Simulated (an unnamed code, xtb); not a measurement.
One start relaxed at several levels (xtb for GFN2-xTB, else the unnamed code in def2-TZVP; the unnamed code runs restricted): GeF2(OH)2, start shape: tetrahedral.

```xyz
7

Ge     0.1242     0.4123     0.1791
F      0.6773     1.5848     1.4133
F     -0.1492     1.2630    -1.3719
O     -1.4811    -0.3862     0.7478
H     -2.0797    -0.6570     0.0341
O      1.4356    -0.9154    -0.0567
H      1.4729    -1.3015    -0.9458
```
Charge 0, spin multiplicity 1.

The start has about Cs symmetry, which a relaxation tends to keep; saddle points are then followed down their imaginary modes, and whether a run stops on one can hang on numerical noise. Bonds are judged by distance (1.2 times the sum of covalent radii, 1.32 for bridging hydrogen, 1.5 where pieces are held stiffly; atoms across a flat four-ring of two O, N, S or halogen bridges, and doubly bridged s-block atoms, are not joined).

```csv
level,first stationary point,lowering from it (kcal/mol),final structure,point group,F–Ge bonds (Å),Ge–O bonds (Å),O–H bonds (Å),lowest mode (cm⁻¹),"rough cost (core-s, shared machine)"
GFN2-xTB,minimum,0.0,"same bonds, tetrahedral",C2v,1.716,1.678,0.959,96,-
PBE,"first-order saddle, 111i cm⁻¹",0.1,"same bonds, tetrahedral",C2,1.743,1.758,0.974,122,600
PBE0,"first-order saddle, 110i cm⁻¹",0.1,"same bonds, tetrahedral",C2,1.716,…,…,…,1000
```

Problem. Estimate the withheld PBE0 entries.

Solution. 
- PBE0, Ge–O bonds (Å): 1.732
- PBE0, O–H bonds (Å): 0.961
- PBE0, lowest mode (cm⁻¹): 123
